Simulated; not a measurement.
Reactions of CH₈N₂SSi (`NC(N)([SiH3])S`).

Computed with an electronic-structure code on PBE0-D4/def2-TZVP structures; ΔE is electronic, products minus reactants. CBS: MP2 limit from def2 TZ/QZ plus the TZ coupled-cluster correction, frozen cores. This one scheme is used for every species, atoms too. Open shells (•) are unrestricted, without spin–orbit coupling. Spin–orbit coupling would lower the free atoms: a little for C, S, Si. Elements past krypton have def2 core potentials. For In, Sc outer-core shells are correlated without core-valence functions, so the limit isn't a true one: a few kJ/mol of doubt a bond, and 10 to 20 or more in all where bonds break to atoms. Scalar relativity is left out up to krypton. One conformer a species, not always the lowest.

Task: Order these by ΔE at CCSD(T)/CBS, lowest first. (An estimate is asked.)
A. `NC(N)([SiH3])S` + `[OH][InH2]` → `[SiH3][O][InH2]` + `NC(N)S`
B. `NC(N)([SiH3])S` + `[OH][Sc]([OH])[OH]` → `[OH][Sc]([OH])[O][SiH3]` + `NC(N)S`
C. `NC(N)([SiH3])S` → C• + 8 H• + 2 N• + S• + Si•
D. `NC(N)([SiH3])S` + `NC(N)=O` → `NC(=O)N[SiH3]` + `NC(N)S`

Result: B (-138.4 kJ/mol), A (-129.4 kJ/mol), D (-76.2 kJ/mol), C (+4263.2 kJ/mol).

Largest T1 diagnostic: 0.017, for `[OH][InH2]`.

Wall times of runs on species here (5 to 13 atoms): PBE0-D4/def2-TZVP relaxation (8 runs), 7.5 to 81 s each; PBE0-D4/def2-TZVP vibrational analysis (6 runs), 24 s to 2.5 min each. They ran on 2 to 4 threads of AMD EPYC 7R13 or Arm Neoverse V1 (where recorded). Some hosts were shared, and the program was a development build.
